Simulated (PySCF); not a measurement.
disodium (Na₂), singlet, geometry from GFN2-xTB (such geometries of metal compounds can be far from the true shape); BHANDHLYP/6-31G, TDA in PySCF.

This input is right and runs as meant.

The PySCF input:
```python
from pyscf import gto, scf, dft, tdscf

mol = gto.Mole()
mol.atom = '''
    Na   -0.000000   -0.000000   -1.366349
    Na    0.000000    0.000000    1.366349
'''
mol.basis = '6-31g'
mol.charge = 0
mol.spin = 0
mol.verbose = 4
mol.build()

mf = dft.RKS(mol)
mf.xc = 'bhandhlyp'
mf.kernel()
td = mf.TDA()
td.nstates = 5
td.kernel()
td.analyze()
```

It converges to -324.53757 Eh.

Edit:
```diff
 td.nstates = 5
+td.max_cycle = 1
 td.kernel()
```

### Question
Predict the outcome of the edited job.

### Answer
td.max_cycle is too small. The run doesn't converge: `TD-SCF states [0, 1, 2, 3, 4] not converged.`.

Edit:
```diff
 mf.kernel()
-td = mf.TDA()
+td = mf.TDDFT_TDA()
 td.nstates = 5
```

### Question
What does the program do after this edit?

### Answer
The class name is misspelt. The run stops with an error: `AttributeError: 'RKS' object has no attribute 'TDDFT_TDA'`.

Edit:
```diff
 '''
-mol.basis = '6-31g'
+mol.basis = 'sto-3g'
 mol.charge = 0
```

### Question
Predict the outcome of the edited job.

### Answer
A minimal basis was used for excited states. The run ends without an error and gives excitation energies of 6.05, 9.16, 10.13, 10.13, 11.92 eV, where the correct input gives 2.48, 2.93, 2.93, 3.30, 3.50 eV.
